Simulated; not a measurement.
Polarisability of the dubnium ion Db+, [Rn] 5f14 6d2 7s2, at imaginary frequency. Method: scalar-relativistic Kohn-Sham, LDA (Slater exchange, Perdew-Wang correlation), spin-unpolarised, spherical densities, finite nucleus; Fermi nuclear charge, rms radius 5.96 fm (estimated from 0.836 A^(1/3) + 0.57 fm); computed with a radial shooting solver on a logarithmic mesh with Libxc functionals. Response by self-consistent Sternheimer equations with the Hartree and adiabatic LDA kernel, the relativistic mass of each level held fixed and spin-orbit coupling left out.

w (hartree)  alpha1(iw) (bohr^3)
0.00266                    39.68
0.0143                     39.58
0.0360                     39.06
0.0697                     37.48
0.118                      34.21
0.186                      29.06
0.280                      22.72
0.413                      16.45
0.605                      11.24
0.892                      7.366
1.35                       4.633
2.12                       2.719
3.59                       1.402
6.94                      0.5568
17.5                      0.1265

Static values: alpha1 = 39.69 bohr^3 (5.881 angstrom^3; uncoupled 74.33). C6 = 423.8, triple-dipole C9 = 11470 atomic units. One-pole (London) frequency 4 C6 / (3 alpha1^2) = 0.359 hartree, against 0.402 for minus the highest occupied eigenvalue.

Timing: the calculation behind this took 1.3 s of wall time on one thread (processor not recorded).
